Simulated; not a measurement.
Reactions of H6NPSi2 (`[SiH3]N1[SiH2]P1`).

Isolated molecules relaxed with PBE0-D4/def2-TZVP; ΔE leaves out vibrations. CCSD(T)/CBS is the MP2 limit (def2-TZVPP, def2-QZVPP) plus CCSD(T) − MP2 in def2-TZVPP, frozen cores. This one scheme is used for every species. Double bonds are as drawn, so ΔE can hold a change between cis and trans. Functionals use def2-TZVPP. Elements past krypton have def2 core potentials. For In outer-core shells are correlated without core-valence functions, which leaves a few kJ/mol of doubt a bond. One conformer a species, not always the lowest.

```csv
reaction,ωB97X-V (kJ/mol),CCSD(T)/CBS(def2) (kJ/mol)
`[SiH3]N1[SiH2]P1` + `FC1O[SiH2]1` → `F[C@H]1O[Si@H]1[SiH3]` + `N1[SiH2]P1`,64,68
`[SiH3]N1[SiH2]P1` + `C=NC(=C)F` → `C=N/C(F)=C/[SiH3]` + `N1[SiH2]P1`,66,69
`[SiH3]N1[SiH2]P1` + `CC[SiH2]O` → `CC[SiH2]O[SiH3]` + `N1[SiH2]P1`,-34,-33
`[SiH3]N1[SiH2]P1` + `CC#N` → `N#CC[SiH3]` + `N1[SiH2]P1`,78,80
`[SiH3]N1[SiH2]P1` + `[OH][In]([F])[F]` → `[F][In]([F])[O][SiH3]` + `N1[SiH2]P1`,-23,-24
`[SiH3]N1[SiH2]P1` + `C/C(Cl)=C/F` → `C/C(Cl)=C(\F)[SiH3]` + `N1[SiH2]P1`,74,76
```

Largest T1 diagnostic: 0.018, for `[OH][In]([F])[F]`.

Wall-clock times of runs on species here: PBE0-D4/def2-TZVP vibrational analysis (9 runs), 12 s to 3.1 min each. They ran on 2 to 4 threads of various AMD EPYC, Arm Neoverse and Intel Xeon processors. Shared hosts; development build.
